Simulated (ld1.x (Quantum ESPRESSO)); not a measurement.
# plutonium (Pu) PAW: all-electron and pseudo phase curves

```json
{
  "Element": "plutonium (Pu)",
  "Generator": "ld1.x (Quantum ESPRESSO) 7.5",
  "Type": "PAW",
  "Functional": "PBE",
  "Relativity": "scalar-relativistic",
  "Frozen core": "[Xe] 4f14 5d10",
  "Valence charge": "16",
  "Reference configuration": "5f6 6s2 6p6 6d0 7s0.5 7p0 (charge +1.5)",
  "Partial waves": "6s (bound): rcut 1.80, rcutus 1.90 bohr; 7s (bound): rcut 1.80, rcutus 1.90 bohr; 6p (bound): rcut 2.25, rcutus 2.45 bohr; 7p (bound, empty): rcut 2.25, rcutus 2.45 bohr; 6d (bound, empty): rcut 2.05, rcutus 2.35 bohr; 6d channel at 4.35 Ry: rcut 2.05, rcutus 2.35 bohr; 5f (bound): rcut 1.00, rcutus 1.15 bohr; 5f channel at 0.1 Ry: rcut 1.00, rcutus 1.15 bohr",
  "Local potential": "all-electron potential smoothed inside 1.45 bohr (lloc = -1)",
  "Core correction": "Bessel-smoothed model core inside 1.15 bohr",
  "Augmentation charge": "PSQ, radius 0.90 bohr"
}
```

The phase is arctan(r·u′/u) with u = r·R(r), unwrapped; energies in Ry, scanned from -6 to 5 Ry. A pole is an energy at which the radial function vanishes at the test radius. The pseudo phase is shifted by a multiple of π to meet the all-electron one at the reference energy, and phase errors are pseudo minus all-electron; the curves can meet again beyond the range given. Levels narrower than the energy grid can be missing from the lists of poles.

Q: For each channel, where are the poles, and over which energies does the pseudopotential scatter like the atom?

A:

| channel | radius (bohr) | reference energy (Ry) | poles, all-electron | poles, pseudo | unbroken range about the reference energy with phases within 0.05 rad | phase error 1 Ry above the reference energy (rad) |
| --- | --- | --- | --- | --- | --- | --- |
| s | 2.65 | -0.86 | -4.16, 3.56 | -4.16, 3.55 | the whole range | +0.000 |
| p | 2.65 | -0.54 | -1.84 | -1.84 | below 0.8 | +0.024 |
| d | 2.65 | -0.73 | 0.98 | 0.97 | the whole range | -0.001 |
| f | 2.65 | -0.85 | -0.66, 4.74 | -0.66, 4.74 | the whole range | -0.000 |

Note: ghost state, extra bound levels that the all-electron valence spectrum of the same l lacks: s at -85.6 eV. A true bound ghost makes a file unfit for plane-wave use.

Phases in the f channel:

```json
{"E (Ry)": "-6.00", "all-electron": "1.415", "pseudo": "1.415"}
{"E (Ry)": "-5.74", "all-electron": "1.411", "pseudo": "1.411"}
{"E (Ry)": "-5.48", "all-electron": "1.407", "pseudo": "1.407"}
{"E (Ry)": "-5.22", "all-electron": "1.403", "pseudo": "1.403"}
{"E (Ry)": "-4.96", "all-electron": "1.399", "pseudo": "1.399"}
{"E (Ry)": "-4.70", "all-electron": "1.394", "pseudo": "1.394"}
{"E (Ry)": "-4.44", "all-electron": "1.388", "pseudo": "1.388"}
{"E (Ry)": "-4.18", "all-electron": "1.382", "pseudo": "1.382"}
{"E (Ry)": "-3.92", "all-electron": "1.376", "pseudo": "1.376"}
{"E (Ry)": "-3.66", "all-electron": "1.368", "pseudo": "1.368"}
{"E (Ry)": "-3.40", "all-electron": "1.360", "pseudo": "1.360"}
{"E (Ry)": "-3.14", "all-electron": "1.350", "pseudo": "1.350"}
{"E (Ry)": "-2.88", "all-electron": "1.339", "pseudo": "1.339"}
{"E (Ry)": "-2.62", "all-electron": "1.325", "pseudo": "1.325"}
{"E (Ry)": "-2.36", "all-electron": "1.308", "pseudo": "1.308"}
{"E (Ry)": "-2.10", "all-electron": "1.286", "pseudo": "1.286"}
{"E (Ry)": "-1.84", "all-electron": "1.255", "pseudo": "1.255"}
{"E (Ry)": "-1.58", "all-electron": "1.206", "pseudo": "1.206"}
{"E (Ry)": "-1.32", "all-electron": "1.102", "pseudo": "1.102"}
{"E (Ry)": "-1.06", "all-electron": "0.664", "pseudo": "0.664"}
{"E (Ry)": "-0.80", "all-electron": "-1.317", "pseudo": "-1.317"}
{"E (Ry)": "-0.54", "all-electron": "-1.659", "pseudo": "-1.659"}
{"E (Ry)": "-0.28", "all-electron": "-1.764", "pseudo": "-1.764"}
{"E (Ry)": "-0.02", "all-electron": "-1.833", "pseudo": "-1.833"}
{"E (Ry)": "0.24", "all-electron": "-1.895", "pseudo": "-1.896"}
{"E (Ry)": "0.50", "all-electron": "-1.967", "pseudo": "-1.967"}
{"E (Ry)": "0.76", "all-electron": "-2.061", "pseudo": "-2.061"}
{"E (Ry)": "1.02", "all-electron": "-2.198", "pseudo": "-2.199"}
{"E (Ry)": "1.28", "all-electron": "-2.424", "pseudo": "-2.425"}
{"E (Ry)": "1.54", "all-electron": "-2.815", "pseudo": "-2.818"}
{"E (Ry)": "1.80", "all-electron": "-3.378", "pseudo": "-3.382"}
{"E (Ry)": "2.06", "all-electron": "-3.867", "pseudo": "-3.870"}
{"E (Ry)": "2.32", "all-electron": "-4.160", "pseudo": "-4.162"}
{"E (Ry)": "2.58", "all-electron": "-4.330", "pseudo": "-4.331"}
{"E (Ry)": "2.84", "all-electron": "-4.436", "pseudo": "-4.437"}
{"E (Ry)": "3.10", "all-electron": "-4.509", "pseudo": "-4.510"}
{"E (Ry)": "3.36", "all-electron": "-4.561", "pseudo": "-4.562"}
{"E (Ry)": "3.62", "all-electron": "-4.602", "pseudo": "-4.602"}
{"E (Ry)": "3.88", "all-electron": "-4.634", "pseudo": "-4.635"}
{"E (Ry)": "4.14", "all-electron": "-4.661", "pseudo": "-4.662"}
{"E (Ry)": "4.40", "all-electron": "-4.685", "pseudo": "-4.686"}
{"E (Ry)": "4.66", "all-electron": "-4.706", "pseudo": "-4.707"}
{"E (Ry)": "4.92", "all-electron": "-4.725", "pseudo": "-4.726"}
```

The phases are scanned on a grid, which can step over a narrow ghost, so a range of agreement may be shorter than given.

The calculation behind this needed 2 s of wall time on one thread (processor not recorded).
